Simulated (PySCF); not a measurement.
**NMR parameters of Cu(py)(CN)**

Cu(py)(CN), C6H5CuN2.

Geometry (Å), atoms numbered from 1 in this order:
```xyz
14

Cu    0.031   -0.008   -2.414
N     0.002    0.001   -0.486
C     0.847    0.779    0.206
C     0.860    0.812    1.595
C    -0.037    0.008    2.294
C    -0.914   -0.800    1.574
C    -0.862   -0.774    0.187
H     1.535    1.395   -0.379
H     1.566    1.462    2.115
H    -0.053    0.011    3.386
H    -1.635   -1.447    2.077
H    -1.533   -1.393   -0.415
C     0.069   -0.033   -4.267
N     0.106   -0.059   -5.431
```

GIAO calculations in PySCF 2.14 on the PBE0-D3(BJ)/def2-SVP structure: isolated species, non-relativistic, equivalent atoms averaged; basis pcSseg-1 (pcSseg-2 on Cu).

Problem. Give the isotropic shieldings (ppm) with B3LYP, PBE, PBE0.

Solution. 
| atoms | environment | B3LYP | PBE | PBE0 |
| --- | --- | --- | --- | --- |
| Cu1 | Cu bonded to C, N | 975 | 681 | 1037 |
| N14 | nitrogen bonded to C | -98.6 | -93.6 | -95.5 |
| N2 | nitrogen bonded to 2 C, Cu | -26.0 | -14.8 | -18.2 |
| C3/C7 | carbon bonded to C, N, H | 23.1 | 28.7 | 28.7 |
| C5 | carbon bonded to 2 C, H | 33.1 | 38.6 | 38.4 |
| C13 | carbon bonded to Cu, N | 46.7 | 53.9 | 48.9 |
| C4/C6 | carbon bonded to 2 C, H | 47.3 | 49.9 | 53.0 |
| H8/H12 | hydrogen on a carbon bonded to C, N | 22.90 | 22.74 | 22.67 |
| H10 | hydrogen on a carbon bonded to 2 C | 23.51 | 23.44 | 23.24 |
| H9/H11 | hydrogen on a carbon bonded to 2 C | 23.97 | 23.83 | 23.70 |
| HOMO–LUMO gap (eV) | – | 4.08 | 2.25 | 4.44 |

Problem. And the chemical shifts, against references computed in the same way?

Solution. 
```tsv
atoms	nucleus, reference	B3LYP	PBE	PBE0
N14	15N, NH3	362.1	358.6	361.2
N2	15N, NH3	289.6	279.9	283.8
C3/C7	13C, TMS	156.1	151.3	155.7
C5	13C, TMS	146.1	141.4	146.0
C13	13C, TMS	132.5	126.1	135.5
C4/C6	13C, TMS	131.9	130.2	131.4
H8/H12	1H, TMS	8.49	8.45	8.59
H10	1H, TMS	7.87	7.75	8.03
H9/H11	1H, TMS	7.42	7.37	7.56
```

Problem. Which part of the shielding of Cu1 depends on the functional?

Solution. Diamagnetic: B3LYP 2406, PBE 2405, PBE0 2406 ppm; paramagnetic: B3LYP -1431, PBE -1724, PBE0 -1369 ppm. The diamagnetic part, set mainly by inner electrons, hardly moves; the paramagnetic part goes with low-lying magnetically allowed excitations and carries the spread.

Problem. What couplings does PBE/pcJ-1 (pcSseg-1 on Cu) (without the spin–dipole term) give?

Solution. 1J(C3,H8) = 179.2, 1J(C4,H9) = 162.6, 1J(C5,H10) = 159.7, 2J(N2,H8) = -8.1, 2J(C4,H8) = 7.2, 2J(C3,H9) = 5.0, 3J(C3,H12) = 10.0, 3J(H9,H10) = 8.0, 3J(C4,H11) = 6.9, 3J(C3,H10) = 6.7, 3J(C5,H8) = 6.4, 3J(H8,H9) = 5.8, 3J(N2,H9) = -2.5 Hz (averaged over equivalent pairs; isotopes 13C, 1H, 15N).

Experimental scales use liquid or dissolved standards, which lie at an offset from isolated NH3 (liquid NH3: subtract about 20 ppm). Unscaled 15N shifts of sp2 nitrogen come out 20 to 40 ppm too high even then.

Wall time of the runs with 14 atoms in the input: B3LYP/pcSseg-1 Cu:pcSseg-2 NMR shielding, 2.5 min; PBE0/pcSseg-1 Cu:pcSseg-2 NMR shielding, 2.8 min; PBE/pcJ-1 Cu:pcSseg-1 indirect spin-spin coupling, 3.3 min; PBE/pcSseg-1 Cu:pcSseg-2 NMR shielding, 4.4 min. They ran on one thread of Intel Xeon at 2.5 GHz. Each time covers all that its run computed. The hosts were shared with other jobs.
